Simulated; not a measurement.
The same group exchange along the group O, S, Se.

Computed with an electronic-structure code on PBE0-D4/def2-TZVP structures; ΔE is electronic, products minus reactants. CBS: MP2 limit from def2 TZ/QZ plus the TZ coupled-cluster correction, frozen cores. This one scheme is used for every species. Functionals use def2-TZVPP. For Se outer-core shells are correlated without core-valence functions, which leaves a few kJ/mol of doubt a bond. Scalar relativity is left out up to krypton. Each species was taken in one conformer, which may not be the lowest.

| reaction | CCSD(T)/CBS(def2) (kJ/mol) |
| --- | --- |
| `CCO[SiH2]C` + BH₃ → `BO[SiH2]C` + ethane | -229 |
| `CCS[SiH2]C` + BH₃ → `BS[SiH2]C` + ethane | -149 |
| `CC[Se][SiH2]C` + BH₃ → `B[Se][SiH2]C` + ethane | ? |

(1) Fill in the missing values. (Best estimate.)

Largest T1 diagnostic: 0.013, for `BS[SiH2]C`.

## Answers

(1) Computed: `CC[Se][SiH2]C` + BH₃ → `B[Se][SiH2]C` + ethane: -140.4 kJ/mol.

Wall times of runs on species here: PBE0-D4/def2-TZVP vibrational analysis (4 runs), 3.5 s to 2.4 min each. They ran on 2 threads of AMD EPYC 9R45 or Intel Xeon Platinum 8581C (where recorded). Some shared hosts; development build.
